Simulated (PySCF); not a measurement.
PySCF input:

```python
from pyscf import gto, scf, dft

mol = gto.M(
    atom='''
    C    -1.04111583    0.00436008   -0.00589786
    Cl    0.55265444   -0.00231446    0.00313075
    H    -1.57008623    0.95646317   -0.03558607
    H    -1.57834429   -0.94327789    0.01775039
    ''',
    basis='def2-tzvpd',
    charge=1,
    spin=0,
    verbose=4,
)

mf = dft.RKS(mol, xc='m062x').density_fit(auxbasis='def2-universal-jkfit')
mf.grids.level = 4
mf.conv_tol = 1e-9
mf.max_cycle = 100
mf.max_memory = 1500
mf.kernel()
if not mf.converged:
    mf = mf.newton()
    mf.kernel(mf.make_rdm1())
mf.analyze()
```

Q: Which total energy does the run end on?

A: -499.11084 Eh (M06-2X/def2-TZVPD).
